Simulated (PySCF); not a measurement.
H$_{2}$AlFO$_{2}$, singlet, at a GFN2-xTB geometry (such geometries of metal compounds can be far from the true shape); PBE/def2-SVP, IEF-PCM(dichloromethane) run with PySCF.

The PySCF input:
```python
from pyscf import gto, scf, dft, solvent

mol = gto.M(
    atom='''
Al    0.00119955    0.00151916   -0.00023626
F    -1.28095269   -1.03138307   -0.08172451
O    -0.13699250    1.39552673   -0.85997767
H     0.32417745    2.19451172   -1.07231224
O     1.33034136   -0.37737635    0.90371988
H     1.64201168   -1.07701625    1.46096657
''',
    basis='def2-svp',
    verbose=4,
)

mf = dft.RKS(mol)
mf.xc = 'pbe'
mf = mf.PCM()
mf.with_solvent.method = 'IEF-PCM'
mf.with_solvent.eps = 8.93
mf.with_solvent.vdw_scale = 1.1
mf.kernel()
```

The log (banner, timings and long lists left out):

```
PySCF version 2.14.0

[INPUT] verbose = 4
[INPUT] num. atoms = 6
[INPUT] num. electrons = 40
[INPUT] charge = 0
[INPUT] spin (= nelec alpha-beta = 2S) = 0
[INPUT] symmetry False subgroup None
[INPUT] Mole.unit = angstrom
[INPUT] Symbol           X                Y                Z      unit          X                Y                Z       unit  Magmom
[INPUT]  1 Al     0.001199550000   0.001519160000  -0.000236260000 AA    0.002266820973   0.002870796339  -0.000446466694 Bohr   0.0
[INPUT]  2 F     -1.280952690000  -1.031383070000  -0.081724510000 AA   -2.420649762625  -1.949031531813  -0.154436941564 Bohr   0.0
[INPUT]  3 O     -0.136992500000   1.395526730000  -0.859977670000 AA   -0.258878306119   2.637163319210  -1.625122269542 Bohr   0.0
[INPUT]  4 H      0.324177450000   2.194511720000  -1.072312240000 AA    0.612606596260   4.147026127948  -2.026376453619 Bohr   0.0
[INPUT]  5 O      1.330341360000  -0.377376350000   0.903719880000 AA    2.513980822581  -0.713137947388   1.707783066525 Bohr   0.0
[INPUT]  6 H      1.642011680000  -1.077016250000   1.460966570000 AA    3.102952368537  -2.035265744206   2.760826694445 Bohr   0.0

nuclear repulsion = 162.712163417494
number of shells = 32
number of NR pGTOs = 122
number of NR cGTOs = 70
basis = def2-svp
ecp = {}

******** <class 'pyscf.solvent._attach_solvent.PCMRKS'> ********
method = PCMRKS
initial guess = minao
damping factor = 0
level_shift factor = 0
DIIS = <class 'pyscf.scf.diis.CDIIS'>
diis_start_cycle = 1
diis_space = 8
diis_damp = 0
SCF conv_tol = 1e-09
SCF conv_tol_grad = None
SCF max_cycles = 50
direct_scf = True
direct_scf_tol = 1e-13
XC library pyscf.dft.libxc version 7.1.2
    S. Lehtola, C. Steigemann, M. J. T. Oliveira, and M. A. L. Marques,  SoftwareX 7, 1–5 (2018)
XC functionals = pbe
    J. P. Perdew, K. Burke, and M. Ernzerhof,  Phys. Rev. Lett. 77, 3865 (1996)
    J. P. Perdew, K. Burke, and M. Ernzerhof,  Phys. Rev. Lett. 78, 1396 (1997)
    J. P. Perdew, K. Burke, and M. Ernzerhof,  Phys. Rev. Lett. 77, 3865 (1996)
    J. P. Perdew, K. Burke, and M. Ernzerhof,  Phys. Rev. Lett. 78, 1396 (1997)
radial grids:
    Treutler-Ahlrichs [JCP 102, 346 (1995); DOI:10.1063/1.469408] (M4) radial grids

becke partition: Becke, JCP 88, 2547 (1988); DOI:10.1063/1.454033
pruning grids: <function nwchem_prune>
grids dens level: 3
symmetrized grids: False
atomic radii adjust function: <function treutler_atomic_radii_adjust>
small_rho_cutoff = 0
******** <class 'pyscf.solvent.pcm.PCM'> (In testing) ********

WARN: PCM is an experimental feature. It is still in testing.
Features and APIs may be changed in the future.

lebedev_order = 29 (302 grids per sphere)
eps = 8.93
frozen = False
Set gradient conv threshold to 3.16228e-05
Initial guess from minao.
tot grids = 81224
PCM E_diel = -0.00136400809235827
Solvent Energy = -0.00136400809235827
init E= -493.618658876094
  HOMO = -0.422230804139344  LUMO = -0.0793872550308294  gap/eV = 9.32925
PCM E_diel = -0.0294330928357306
Solvent Energy = -0.0294330928357306
cycle= 1 E= -493.11622117902  delta_E= 0.502  |g|= 1.35  |ddm|= 2.64
  HOMO = -0.052165647507191  LUMO = 0.0216177204497625  gap/eV = 2.00775
PCM E_diel = -0.0162378470587356
Solvent Energy = -0.0162378470587356
cycle= 2 E= -492.110358053484  delta_E= 1.01  |g|=  2.6  |ddm|= 2.56
  HOMO = -0.275641722400961  LUMO = -0.0285360259335503  gap/eV = 6.72409
PCM E_diel = -0.017789293951381
Solvent Energy = -0.017789293951381
cycle= 3 E= -493.440130468951  delta_E= -1.33  |g|= 0.174  |ddm|= 1.86
  HOMO = -0.25278683805392  LUMO = -0.0295420881891815  gap/eV = 6.07480
PCM E_diel = -0.0181893434288509
Solvent Energy = -0.0181893434288509
cycle= 4 E= -493.442666330186  delta_E= -0.00254  |g|= 0.152  |ddm|= 0.208
  HOMO = -0.256714021908697  LUMO = -0.0295380985262899  gap/eV = 6.18177
PCM E_diel = -0.017459561998275
Solvent Energy = -0.017459561998275
cycle= 5 E= -493.446372044026  delta_E= -0.00371  |g|= 0.0154  |ddm|= 0.0968
  HOMO = -0.255962745192007  LUMO = -0.0290410026552608  gap/eV = 6.17486
PCM E_diel = -0.0174586718086756
Solvent Energy = -0.0174586718086756
cycle= 6 E= -493.446417457455  delta_E= -4.54e-05  |g|= 0.00335  |ddm|= 0.0165
  HOMO = -0.256223811438995  LUMO = -0.0291618944665801  gap/eV = 6.17867
PCM E_diel = -0.0174553867058473
Solvent Energy = -0.0174553867058473
cycle= 7 E= -493.446418186487  delta_E= -7.29e-07  |g|= 0.00272  |ddm|= 0.00334
  HOMO = -0.256317598908061  LUMO = -0.029207065491927  gap/eV = 6.17999
PCM E_diel = -0.0174573580437006
Solvent Energy = -0.0174573580437006
cycle= 8 E= -493.446419571932  delta_E= -1.39e-06  |g|= 0.000204  |ddm|= 0.00172
  HOMO = -0.256328921992665  LUMO = -0.0292103881364194  gap/eV = 6.18021
PCM E_diel = -0.0174589977491557
Solvent Energy = -0.0174589977491557
cycle= 9 E= -493.446419579345  delta_E= -7.41e-09  |g|= 2.44e-05  |ddm|= 0.000172
  HOMO = -0.256330366338715  LUMO = -0.0292118441137004  gap/eV = 6.18021
PCM E_diel = -0.0174591189965397
Solvent Energy = -0.0174591189965397
cycle= 10 E= -493.446419579441  delta_E= -9.58e-11  |g|= 4.11e-06  |ddm|= 1.89e-05
  HOMO = -0.25633088740764  LUMO = -0.0292116944512779  gap/eV = 6.18023
PCM E_diel = -0.0174590910408355
Solvent Energy = -0.0174590910408355
Extra cycle  E= -493.446419579437  delta_E= 3.64e-12  |g|= 6.78e-06  |ddm|= 7.42e-06
converged SCF energy = -493.446419579437
```
